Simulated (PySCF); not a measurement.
CH3Li (SMILES [Li][CH3]), singlet, at a GFN2-xTB geometry (such geometries of metal compounds can be far from the true shape); PySCF with CAMB3LYP/pcseg-1.

Starting point, a job that works:

Here is a job for PySCF.
```python
from pyscf import gto, scf, dft

mol = gto.Mole()
mol.atom = '''
    Li   -1.06016004   -0.63223328   -0.93043488
    C     0.25388465    0.15140575    0.22281837
    H     0.80848215   -0.58431615    0.81388903
    H    -0.16854159    0.84826251    0.95369206
    H     1.01723164    0.72431898   -0.31318668
'''
mol.basis = 'pcseg-1'
mol.verbose = 4
mol.build()

mf = dft.RKS(mol)
mf.xc = 'camb3lyp'
mf.kernel()
```

It converges to -47.34349 Eh.

Edit:
```diff
 mf = dft.RKS(mol)
-mf.xc = 'camb3lyp'
+mf.xc_code = 'camb3lyp'
 mf.kernel()
```

### Question
Predict the outcome of the edited job.

### Answer
The functional was set on a name that is no attribute, so the default LDA ran. The run ends without an error, but with the wrong result: -46.84681 Eh against -47.34349 Eh for the correct input (311.7 kcal/mol). Signs: functional in use LDA,VWN in place of camb3lyp.

Edit:
```diff
 mol.basis = 'pcseg-1'
+mol.max_memory = 4
 mol.build()
```

### Question
What does the program do after this edit?

### Answer
max_memory was typed in GB, but PySCF reads MB. The program accepts it and gives the same energy as the correct input, -47.34349 Eh, so here the slip does no harm.

Edit:
```diff
-    H     1.01723164    0.72431898   -0.31318668
+Hh     1.01723164    0.72431898   -0.31318668
 '''
```

### Question
What does the program do after this edit?

### Answer
The element symbol of atom 5 was typed as Hh. The program stops before any SCF cycle: `RuntimeError: Unsupported atom symbol HH`.

Edit:
```diff
 mol.basis = 'pcseg-1'
+mol.charge = 1
 mol.build()
```

### Question
What happens when this is run?

### Answer
The charge was typed as 1. The program stops before any SCF cycle: `RuntimeError: Electron number 11 and spin 0 are not consistent`.
